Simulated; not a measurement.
A set of 12 reactions (isomerisation), with CCSD(T)/CBS values in kJ/mol:

```csv
reaction,ΔE
`O=S1(=O)CC1` → `O=C(O)CS`,-227.9
`C=C(O)CCl` → `C/C=C(\O)Cl`,-0.6
`CC(O)O[SiH3]` → `COC[SiH2]O`,25.0
`NCO[SiH](O)F` → `OC(O)(F)N[SiH3]`,365.5
`B[AsH]C[SiH3]` → `[SiH3]CB[AsH2]`,-47.7
`C[SiH](N)O[SiH3]` → `C[Si](N)(O)[SiH3]`,114.2
`C1C[SiH2]N1` → `CN1C[SiH2]1`,116.4
`[SiH3][SiH]1CO1` → `[SiH3]C1O[SiH2]1`,1.7
`O[SiH](O)/C=C\[SiH2]Cl` → `C=C[Si@H](O)[Si@@H](O)Cl`,29.7
`C1C[SiH2]N1` → `CC[Si]N`,-15.8
`C1C[SiH2]N1` → `C=C[SiH2]N`,-35.9
`COC#C[SiH3]` → `[SiH3]OC1=CC1`,-36.5
```

Gas-phase electronic energies from the program, PBE0-D4/def2-TZVP geometries. CCSD(T)/CBS is the MP2 limit (def2-TZVPP, def2-QZVPP) plus CCSD(T) − MP2 in def2-TZVPP, frozen cores. This one scheme is used for every species. Double bonds are as drawn, so ΔE can hold a change between cis and trans. DFT in def2-TZVPP. B3LYP here is the variant with VWN-RPA as its local correlation; programs differ in this. For As outer-core shells are correlated without core-valence functions, which leaves a few kJ/mol of doubt a bond. Scalar relativity is left out up to krypton. One conformer a species, not always the lowest.

(1) Give the mean, mean absolute and largest difference (level minus CCSD(T)/CBS, kJ/mol) for: r2SCAN-D4, B3LYP-D4, ωB97X-V, B2PLYP, r2SCAN, PBE0, MP2/def2-TZVPP, SCS-MP2/def2-TZVPP, CCSD/def2-TZVPP, CCSD(T)/def2-TZVPP, MP2/def2-QZVPP, SCS-MP2/def2-QZVPP, MP2/CBS(def2), CCSD/CBS(def2). (An estimate is asked.)

The largest T1 diagnostic in the set is 0.016, for `O=S1(=O)CC1` (customary mark 0.02).

CCSD(T)/CBS is a level of theory with its own doubt, and the functionals carry their triple-zeta basis error, so these figures describe this set and don't rank the functionals.

## Answers

(1) The calculation gave: 
| level | mean | mean absolute | largest |
| --- | --- | --- | --- |
| r2SCAN-D4 | -1.1 | 7.6 | 20.4 |
| B3LYP-D4 | -4.3 | 5.6 | -16.1 |
| ωB97X-V | -1.2 | 6.9 | -24.8 |
| B2PLYP | -1.0 | 3.2 | -9.9 |
| r2SCAN | -1.0 | 7.6 | 20.2 |
| PBE0 | -2.6 | 10.3 | -26.1 |
| MP2/def2-TZVPP | 3.0 | 4.6 | 9.3 |
| SCS-MP2/def2-TZVPP | 2.4 | 4.5 | 12.6 |
| CCSD/def2-TZVPP | -1.6 | 4.3 | -28.9 |
| CCSD(T)/def2-TZVPP | -2.0 | 3.4 | -19.7 |
| MP2/def2-QZVPP | 4.5 | 6.6 | 21.2 |
| SCS-MP2/def2-QZVPP | 3.9 | 5.0 | 13.1 |
| MP2/CBS(def2) | 5.0 | 7.3 | 26.9 |
| CCSD/CBS(def2) | 0.4 | 2.2 | -9.2 |

Wall times of runs on species here (9 to 14 atoms): PBE0-D4/def2-TZVPP single point (22 runs), 1.9 to 7 s each on 2 to 4 threads, plus one NVIDIA H100 GPU for 4 of the runs; wB97X-V/def2-TZVPP single point (22 runs), 2.6 to 18 s each on 2 to 4 threads, plus one NVIDIA H100 GPU for 4 of the runs; MP2/def2-QZVPP single point (21 runs), 3.5 to 51 s each on 2 to 4 threads, plus one NVIDIA H100 GPU for 4 of the runs; PBE0-D4/def2-TZVP vibrational analysis (12 runs), 52 s to 5.3 min each on 2 to 4 threads, plus one NVIDIA H100 GPU for one of the runs. They ran on various AMD EPYC, Arm Neoverse and Intel Xeon processors (where recorded). Some hosts and some GPUs were shared, and the program was a development build.
